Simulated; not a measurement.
Two structures of C₂H₈AlCl, closed shell, reached by relaxing down either side of one saddle point (PBE0-D4/def2-TZVP). Energies are electronic, without zero-point energy. Basis: def2-TZVPP and def2-QZVPP; cores frozen in the correlated methods. Extrapolation: Hartree–Fock as exp(−7.88 √X), correlation as X^−2.97. First:

Al1  (-0.223, 1.308, 0.145)
H2  (1.016, 1.969, 0.870)
C3  (-0.220, 0.617, -1.667)
Cl4  (-2.080, 1.506, 1.137)
H5  (1.128, -0.525, 1.180)
C6  (0.433, -1.369, 1.119)
H7  (0.763, 0.233, -1.956)
H8  (-0.957, -0.179, -1.800)
H9  (-0.478, 1.414, -2.373)
H10  (0.611, -1.997, 1.991)
H11  (0.619, -1.930, 0.205)
H12  (-0.612, -1.047, 1.149)
(Å)

Second:

```xyz
12
angstrom
Al -0.5277 0.1784 0.1785
H 1.2695 1.5985 0.9819
C -0.2757 0.5843 -1.7053
Cl -1.7092 1.5392 1.2984
H 1.6957 1.0290 0.7366
C -0.0048 -1.4707 1.0644
H 0.6235 0.1125 -2.1115
H -1.1250 0.2139 -2.2895
H -0.2117 1.6606 -1.8836
H 0.1744 -1.3193 2.1318
H 0.8935 -1.9103 0.6214
H -0.8027 -2.2161 0.9770
```

Which bonds change from the first to the second?

CH₄AlCl ([CH3][AlH][Cl]) + CH₄ → C₂H₆AlCl ([CH3][Al]([CH3])[Cl]) + H₂; bonds formed: Al1–C6, H2–H5; bonds broken: Al1–H2, H5–C6.

Give the saddle point's structure and its height above each. (To be estimated.)

Computed: 37.09 kcal/mol above the first and 31.39 kcal/mol above the second (CCSD(T) at an estimated basis limit (MP2 extrapolated from triple and quadruple zeta, plus CCSD(T) − MP2 in triple zeta)).
```
atom    x (Å)    y (Å)    z (Å)
 Al1  -0.3207   0.6427   0.1926
  H2   1.1693   1.1660   0.9202
  C3  -0.2449   0.6180  -1.7409
 Cl4  -1.9086   1.4596   1.3145
  H5   0.9560   0.1415   1.1157
  C6   0.2850  -1.1820   1.0669
  H7   0.7122   0.2245  -2.0913
  H8  -1.0389  -0.0099  -2.1553
  H9  -0.3695   1.6216  -2.1555
 H10   0.6807  -1.3548   2.0712
 H11   0.8358  -1.7971   0.3531
 H12  -0.7565  -1.5302   1.1090
```

The T1 diagnostic stays at or below 0.010.

Labels in which every atom is bracketed show which atoms are joined, not bond orders.

For scale, one of the runs: CCSD(T)/def2-TZVPP, 258 basis functions, launched by `dft run in.yaml --threads 4 --pin off --events-out ev --progress --plain --max-ram 9574MiB`. The run took 120 s on 4 CPU threads of an Arm Neoverse V1 (shared host), with 5.6 GiB of host memory at its peak.
